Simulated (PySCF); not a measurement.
Problem. Write Cartesian coordinates for `C[Te][Te]C` as optimised with PBE0-D3(BJ)/def2-SVP.

Solution. 
```
atom  x, y, z in Å
C1     2.2101    0.1039    0.0701
Te2    0.9835   -1.6756   -0.0325
Te3   -1.2356   -0.6837    1.1413
C4    -2.1688    0.1646   -0.6165
H5     3.1886   -0.1568   -0.3577
H6     1.7481    0.9066   -0.5166
H7     2.3261    0.4049    1.1177
H8    -2.2935   -0.6171   -1.3749
H9    -1.5567    0.9879   -1.0022
H10   -3.1519    0.5438   -0.3024
```

Any rigid rotation of these coordinates is as good. Atoms count from 1 in this order. 

Bonds between heavy atoms (Å): C1–Te2 2.164, Te2–Te3 2.699, Te3–C4 2.163.

Method used: PBE0-D3(BJ)/def2-SVP geometry optimisation, gas phase, def2 core potentials past Kr in PySCF.

PBE0-D3(BJ)/def2-SVP frequencies: not computed here. One conformer, not necessarily the lowest (C1–Te2–Te3–C4 86°).

On an Arm Neoverse N1 with one thread, no GPU, shared host, this took 53 s wall and 0.45 GiB of memory at its peak. This is the geometry optimisation.
